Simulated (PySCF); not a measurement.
Cl₂ (SMILES ClCl), singlet, at a GFN2-xTB geometry; B3LYP/6-31G** (PySCF).

A correct input:

Input for PySCF:
```python
from pyscf import gto, scf, dft

mol = gto.M(
    atom='''
Cl   -0.00000000   -0.00000000   -1.00842595
Cl    0.00000000    0.00000000    1.00842595
''',
    basis='6-31g**',
    verbose=3,
)

mf = dft.RKS(mol)
mf.xc = 'b3lyp'
mf.kernel()
```

It converges to -920.34268 Eh.

Edit:
```diff
     basis='6-31g**',
+    spin=2,
 )
-mf = dft.RKS(mol)
+mf = dft.UKS(mol)
 mf.xc = 'b3lyp'
```

Question: Predict the outcome of the edited job.

Answer: The spin was typed as 2, another state of the same parity. The run ends without an error, but with the wrong result: -920.24484 Eh against -920.34268 Eh for the correct input (61.40 kcal/mol). Signs: electrons (alpha, beta) 18, 16 in place of 17, 17; <S^2> 2.00 in place of 0.00.

Edit:
```diff
     atom='''
-Cl   -0.00000000   -0.00000000   -1.00842595
+Cl    0.00000000    0.00000000    0.70589817
```

Question: Predict the outcome of the edited job.

Answer: Atom 1 was placed far too close to atom 2. The run doesn't converge: `SCF not converged.`.

Edit:
```diff
     basis='6-31g**',
+    spin=1,
 )
```

Question: Predict the outcome of the edited job.

Answer: spin was given the multiplicity 2S+1, but PySCF reads 2S. The run stops with an error: `RuntimeError: Electron number 34 and spin 1 are not consistent`.

Edit:
```diff
     atom='''
-Cl   -0.00000000   -0.00000000   -1.00842595
+Cl   -0,00000000   -0.00000000   -1.00842595
```

Question: What does the program do after this edit?

Answer: A coordinate of atom 1 has a decimal comma. The run ends without an error, but with the wrong result: -917.26113 Eh against -920.34268 Eh for the correct input (3.08 Eh). Signs: nuclear repulsion 151.65 Eh in place of 75.83 Eh.
